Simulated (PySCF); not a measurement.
This PySCF input asks for the NMR shieldings of `InChI=1S/C2H2BBrCl2/c4-3-2(6)1-5/h1,3H/b2-1-`; the geometry comes from GFN2-xTB.

```python
import basis_set_exchange as bse
import numpy as np
from pyscf import gto, dft
from pyscf.prop import nmr

atoms = """
Cl    2.749046   -0.315755   -0.196669
C     1.068976   -0.541716   -0.122469
C     0.169923    0.447768    0.036106
Cl    0.767398    2.080178    0.176014
B    -1.355012    0.240426    0.100503
Br   -2.060626   -1.469774   -0.039269
H     0.755679   -1.573067   -0.215707
H    -2.086328    1.141353    0.236925
"""
names = dict.fromkeys(["Cl", "C", "B", "Br", "H"], "pcSseg-1")
basis = {el: gto.basis.parse(bse.get_basis(n, elements=[el], fmt="nwchem")) for el, n in names.items()}
mol = gto.M(atom=atoms, basis=basis, charge=0, verbose=0)
mf = dft.RKS(mol, xc="PBE0")
mf.grids.level = 2
mf.grids.alignment = dft.numint.BLKSIZE   # the property module wants whole blocks of grid points
mf.conv_tol = 1e-9
mf.kernel()

calc = nmr.RKS(mf)   # GIAO
C = mf.mo_coeff
Co = C[:, mf.mo_occ > 0]
resp = mf.gen_response(singlet=True, hermi=2)
def vind(x):   # induced exchange potential for any number of trial vectors
    d = np.einsum("pi,xij,qj->xpq", C, 2 * x.reshape(-1, C.shape[1], Co.shape[1]), Co, optimize=True)
    return np.einsum("xpq,pi,qj->xij", resp(d - d.transpose(0, 2, 1)), C, Co, optimize=True).ravel()
mo1, _ = nmr.rhf.solve_mo1(calc, with_cphf=vind)
sigma = calc.kernel(mo1)
for i, s in enumerate(sigma):   # ppm
    print("%2d %-2s %9.2f" % (i, mol.atom_pure_symbol(i), np.trace(s) / 3))
```

**Question.** Give the expected output.

**Answer.** 
```
 0 Cl    655.34
 1 C      27.25
 2 C      32.38
 3 Cl    690.66
 4 B      37.32
 5 Br   2169.79
 6 H      23.62
 7 H      24.72
```

These numbers come from an equivalent density-fitted implementation of the same equations, which agrees with the script to about 0.01 ppm for H and up to a few tenths of a ppm for heavy atoms, so last digits may differ.

Relativistic effects, spin–orbit coupling among them, are left out; they matter for Br and for the light atoms bonded to it.

Size and cost of the density-fitted run: 150 basis functions, 36 s wall time on 1 thread of an Arm Neoverse N1, shared host; peak memory 0.69 GiB.
